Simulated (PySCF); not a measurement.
NICS in one family of compounds.

NICS = −σ at a ghost point: NICS(0) at the centroid of the ring atoms, NICS(1) 1 Å to either side along the normal of their mean plane, zz for the tensor component along that normal. Level: GIAO PBE0/pcSseg-1 (PySCF, non-relativistic, gas phase) on the GFN2-xTB geometries, one conformer each. Atom numbers follow the mapped SMILES.

**Question.** Order these rings by mean NICS(1)zz, lowest (most negative) first (ppm).
A. ring C3–P4–C5–N6–C7–C8 in `[CH3:1][O:2][c:3]1[p:4][cH:5][n:6][cH:7][c:8]1[CH3:9]`
B. ring C3–P4–C5–N6–C7–C8 in `[CH2:1]=[CH:2][c:3]1[p:4][cH:5][n:6][cH:7][c:8]1[CH3:9]`
C. ring C2–C3–N4–C5–P6–C7 in `[CH3:1][c:2]1[cH:3][n:4][cH:5][p:6][c:7]1[N:8]([CH3:9])[CH3:10]`

**Answer.** A (-25.2), C (-23.4), B (-22.3).

```json
{"SMILES": "COc1pcncc1C", "ring": "6-membered ring with N and P; formal bonds all aromatic", "NICS(0)": "-7.8", "NICS(1)": "-10.7", "NICS(1)zz": "-25.2", "HOMA": "0.87", "rms pucker (Å)": "0.00", "ring atoms with four or more neighbours": "0"}
{"SMILES": "Cc1cncpc1N(C)C", "ring": "6-membered ring with N and P; formal bonds all aromatic", "NICS(0)": "-6.9", "NICS(1)": "-10.1", "NICS(1)zz": "-23.4", "HOMA": "0.84", "rms pucker (Å)": "0.03", "ring atoms with four or more neighbours": "0"}
{"SMILES": "C=Cc1pcncc1C", "ring": "6-membered ring with N and P; formal bonds all aromatic", "NICS(0)": "-5.4", "NICS(1)": "-9.6", "NICS(1)zz": "-22.3", "HOMA": "0.86", "rms pucker (Å)": "0.00", "ring atoms with four or more neighbours": "0"}
```

NICS(0) gives the same order. The isotropic NICS(1) gives the same order. HOMA uses Krygowski's 1993 parameters. NICS(1) and NICS(1)zz are means over the two faces.

Cost: 3 timed runs behind this (PBE0/pcSseg-1 NMR shielding; inputs of 17 to 21 atoms) needed 43 s to 3.3 min of wall time each, on one thread of Arm Neoverse V1 (where recorded). Some machines were shared with other jobs, which can slow a run.
